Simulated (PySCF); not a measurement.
Cl2La (SMILES [Cl][La+][Cl]), charge +1, singlet, at a GFN2-xTB geometry (such geometries of metal compounds can be far from the true shape) (the multiplicity is a formal guess) (core potentials on La). Base run: SVWN5/def2-SVP (PySCF).

Input for PySCF:
```python
from pyscf import gto, scf, dft

mol = gto.M(
    atom='''
La    0.440856   -0.032888    0.547194
Cl    0.614549    0.327651   -1.991551
Cl   -2.092713   -0.217379    0.156842
''',
    basis='def2-svp',
    ecp={'La': 'def2-svp'},
    charge=1,
    spin=0,
    verbose=4,
)

mf = dft.RKS(mol)
mf.xc = 'lda,vwn'
mf.kernel()
mf.analyze()
```

Each row names what was changed in the base input (with any setting that the change needs).

| change | ΔE vs base (eV) | <S^2> | SCF cycles | outcome |
|---|---|---|---|---|
| base | 0.00 | 0.000 | 10 | converged |
| charge = 0; multiplicity = 2; reference = restricted open-shell | -6.11 | 0.750 | 11 | converged |
| charge = 1; multiplicity = 5; reference = restricted open-shell | - | - | 50 | not converged |
| charge = 0; multiplicity = 2 | -6.12 | 0.751 | 10 | converged |
| charge = 2; multiplicity = 2 | ___ | ___ | 11 | converged |
| charge = 1; multiplicity = 5 | - | - | 50 | not converged |
| charge = 1; multiplicity = 3; reference = restricted open-shell | - | - | 50 | not converged |
| charge = 2; multiplicity = 4 | - | - | 25 | not converged |
| charge = 3; multiplicity = 1 | - | - | 50 | not converged |
| charge = 1; multiplicity = 3 | 3.87 | 2.002 | 11 | converged |
| reference = unrestricted | 0.00 | 0.000 | 10 | converged |

Complete the blanks.


- charge = 2; multiplicity = 2, ΔE vs base (eV): 14.92
- charge = 2; multiplicity = 2, <S^2>: 0.753

Open shells are given as the SCF converged; they aren't shown to be the lowest states, and a large step between rows can be another state.

All states are at the same geometry, so the differences are vertical. Another spin state of an ion may lie lower. Anions depend strongly on diffuse functions, and one that lies above the neutral species isn't bound at this level. A row whose <S^2> is well above S(S+1) is a mixture of spin states.
